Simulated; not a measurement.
Problem. Valence configurations of the radon ion Rn+. Method: scalar-relativistic Kohn-Sham, SCAN, spin-polarised, spherical densities, finite nucleus; open shells are filled with parallel spins first (spin-orbit coupling, left out, can overturn this in heavy ions); meta-GGA in the generalised Kohn-Sham scheme; Fermi nuclear charge, rms radius 5.6915 fm; computed with a radial shooting solver on a logarithmic mesh with Libxc functionals. Order these by energy: [Xe] 4f14 5d10 6s1 6p6; [Xe] 4f14 5d9 6s2 6p6; [Xe] 4f13.5 5d10 6s2 6p5.5; [Hg] 6p5; [Xe] 4f13 5d10 6s2 6p6; [Xe] 4f14 5d9.5 6s2 6p5.5.

Solution. From the lowest, in eV above it: [Hg] 6p5 0.000; [Xe] 4f14 5d10 6s1 6p6 15.228; [Xe] 4f14 5d9.5 6s2 6p5.5 20.653; [Xe] 4f14 5d9 6s2 6p6 41.955; [Xe] 4f13.5 5d10 6s2 6p5.5 108.64; [Xe] 4f13 5d10 6s2 6p6 222.20. NIST lists [Hg] 6p5 as the ground configuration; this level of theory agrees among the configurations tried. The energies are those of spherical high-spin densities, not of single terms.

Timing: 6 timed runs behind this took 0.41 to 0.54 s of wall time each (median 0.46 s), on one thread (processor not recorded).
